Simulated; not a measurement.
Reactions of C2H6F2OSSi (`CO[Si](F)(F)SC`).

Program: an electronic-structure code. Geometries: PBE0-D4/def2-TZVP. ΔE: electronic, gas phase. CCSD(T)/CBS adds triple-zeta CCSD(T) − MP2 to the extrapolated MP2 energy (def2 sets, frozen cores). This one scheme is used for every species. Functionals use def2-TZVPP. Triplets are unrestricted, without spin–orbit coupling. For Ge, Ti outer-core shells are correlated without core-valence functions, which leaves a few kJ/mol of doubt a bond. Scalar relativity is left out up to krypton. Each species was taken in one conformer, which may not be the lowest.

| reaction | CCSD/CBS(def2) (kcal/mol) | ωB97M-V (kcal/mol) | CCSD(T)/CBS(def2) (kcal/mol) |
| --- | --- | --- | --- |
| `CO[Si](F)(F)SC` + `C=C(O)F` → `CO[Si](O)(F)F` + `C=C(F)SC` | -17.2 | -14.7 | -17.1 |
| `CO[Si](F)(F)SC` + `C[O][GeH]([NH2])[Cl]` → `C[NH][GeH]([Cl])[O]C` + `CO[Si](F)(F)S` | 6.2 | 6.3 | 6.5 |
| `CO[Si](F)(F)SC` + `[OH][Ti]([SH])([Cl])[Cl]` → `C[O][Ti]([SH])([Cl])[Cl]` + `CO[Si](F)(F)S` | 4.8 | 5.2 | 4.6 |
| `CO[Si](F)(F)SC` + H₂S → `CO[Si](F)(F)S` + CH₃SH | 0.5 | 0.6 | 0.8 |
| `CO[Si](F)(F)SC` + `CN[SiH2][SiH2]N` → `CN[Si](F)(F)OC` + `CS[SiH2][SiH2]N` | -9.2 | -8.6 | -9.0 |
| `CO[Si](F)(F)SC` + HCl → `CS[Si](F)(F)Cl` + CH₃OH | 4.9 | 4.0 | 4.6 |
| `CO[Si](F)(F)SC` → `[CH2]` (triplet) + `CO[Si](F)(F)S` | 98.6 | 102.0 | 101.5 |
| `CO[Si](F)(F)SC` + NH₃ → `CO[Si](N)(F)F` + CH₃SH | -4.1 | -3.4 | -3.0 |
| `CO[Si](F)(F)SC` + H₂ → `CO[SiH](F)SC` + H–F | 31.3 | 32.5 | 31.5 |
| `CO[Si](F)(F)SC` + HCl → `CO[Si](F)(Cl)SC` + H–F | 12.4 | 12.0 | 11.6 |

Largest T1 diagnostic: 0.026, for `[OH][Ti]([SH])([Cl])[Cl]`, so its coupled-cluster energy is less sure.

Wall times of runs on species here (2 to 15 atoms): PBE0-D4/def2-TZVPP single point (24 runs), 0.05 to 12 s each on 2 to 4 threads, plus one NVIDIA H100 GPU for 8 of the runs; PBE0-D4/def2-TZVP relaxation (24 runs), 0.15 s to 1.7 min each on 2 to 4 threads, plus one NVIDIA H100 GPU for 9 of the runs. They ran on various AMD EPYC, Arm Neoverse and Intel Xeon processors (where recorded). Some hosts and some GPUs were shared, and the program was a development build.
